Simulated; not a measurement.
[Cr(NCSe)4]2- (CrC4Se4N4²⁻), relaxed as a singlet with RKS PBE-D4/def2-SVP, starting from the PBE-D4/def2-SVP geometry of the charge -2 quintet. Force threshold 0.03 eV/Å.

A multiply charged anion in the gas phase is held together partly by the finite basis. The restricted singlet is unstable towards broken spin symmetry at other levels; at PBE-D4/def2-SVP this wasn't settled. The highest occupied level of the charge -2 singlet lies above zero (up to 2.54 eV). The electron is either unbound and held by the finite basis, or the level is raised by self-interaction error. At PBE-D4/def2-SVP a quintet of charge -2 lies 1.42 eV below the restricted singlet, each at its own geometry.

Start:

```xyz
13

Cr    0.008    0.005    0.002
N    -1.406   -1.373   -0.236
C    -2.258   -2.194   -0.386
Se   -3.529   -3.419   -0.610
N    -1.378    1.429   -0.078
C    -2.221    2.272   -0.125
Se   -3.479    3.530   -0.193
N     1.423    1.386    0.220
C     2.274    2.212    0.345
Se    3.544    3.445    0.531
N     1.386   -1.425    0.101
C     2.205   -2.289    0.166
Se    3.429   -3.579    0.263
```

Problem. Estimate the energy that the relaxation releases and the steps that it takes.

Solution. 1.26 eV, in 21 steps; 47 s on 2 threads of AMD EPYC 7R13 on a shared host and a share (18 GiB) of an NVIDIA H100 80GB HBM3. No frequencies were taken in this run, so the end may be a saddle point.

Problem. Does the start keep its bonding and symmetry?

Solution. By distances, no bond broke or formed. The bond that changes most is Cr1–N2, from 1.99 to 1.85 Å (atoms count from 1). Point group C2v at the start, Td at the end, both within 0.05 Å.

Problem. Predict the relaxed structure.

Solution. 
```xyz
13

Cr    0.000    0.000   -0.001
N    -0.958   -1.005   -1.230
C    -1.581   -1.658   -2.027
Se   -2.500   -2.621   -3.204
N    -1.171    1.041    0.993
C    -1.931    1.717    1.636
Se   -3.053    2.716    2.585
N     1.198    1.099   -0.896
C     1.974    1.812   -1.475
Se    3.122    2.866   -2.332
N     0.932   -1.135    1.133
C     1.537   -1.872    1.867
Se    2.431   -2.961    2.951
```
Bond lengths: 4 × Cr–N 1.85 to 1.86 Å; 4 × C–N 1.20 Å; 4 × C–Se 1.78 Å.
